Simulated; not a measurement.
Charge is removed step by step from the 5d5/2 level of Po+, starting from [Xe] 4f14 5d(3/2: 4, 5/2: 6) 6s2 6p3. Code: a radial shooting solver on a logarithmic mesh with Libxc functionals. Model: Dirac Kohn-Sham, LDA (Slater exchange, Perdew-Wang correlation), spin-unpolarised, spherical densities, finite nucleus; open shells fill j = l - 1/2 first; Fermi nuclear charge, rms radius 5.5628 fm. At the starting occupation the eigenvalue is -39.580 eV. Estimate the energy to remove one whole electron from this level, the eigenvalue at the end, and how far E(n) bends from a straight line.

Answer. Delta-SCF 46.767 eV; final eigenvalue -54.170 eV; the deviation from the straight line is -1.825 eV at 0.5 electron removed, the largest on the grid computed. Slater's transition state (half an electron removed) gives 46.714 eV. Integrating minus the eigenvalue over the occupation (Janak's theorem) gives 46.768 eV. The mean slope of the eigenvalue, de/dn, is 14.6 eV per electron.

Timing: 5 timed runs behind this took 0.23 s of wall time each, on one thread of Arm Neoverse N1. The hosts were shared with other jobs, which can slow a run.
